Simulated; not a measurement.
The I1–I2 bond of I2 is stretched (multiplicity 1).


Cores are frozen in the correlated methods. Filled d and f shells under p-block atoms count as core.

The values were computed with an electronic-structure code (Gaussian basis) for Hartree–Fock, density functionals and correlated methods. Values without a source in brackets are computed. In def2 rows elements past Kr take small-core potentials, without spin–orbit coupling.

FIC-MRCISD+Q on CASSCF(14,8)/def2-TZVPP, total energies (hartree):

| R (Å) | CASSCF | MRCISD | weight c² of the reference |
|---|---|---|---|
| 2.695 | -593.358506 | -593.615954 | 0.89069 |
| 4.716 | -593.308494 | -593.555377 | 0.89164 |
| 10.779 | -593.308249 | -593.554563 | 0.89178 |

Problem. Add the Davidson correction (E_MRCISD − E_CASSCF)(1 − c²)/c² and give the energies above the first point at the three levels.

Solution. 
Corrections (hartree): -0.031594, -0.030003, -0.029890. Above the first point (kcal/mol):
- R = 4.716 Å: CASSCF 31.4, MRCISD 38.0, with the correction 39.0
- R = 10.779 Å: CASSCF 31.5, MRCISD 38.5, with the correction 39.6

The program is a first-principles code.
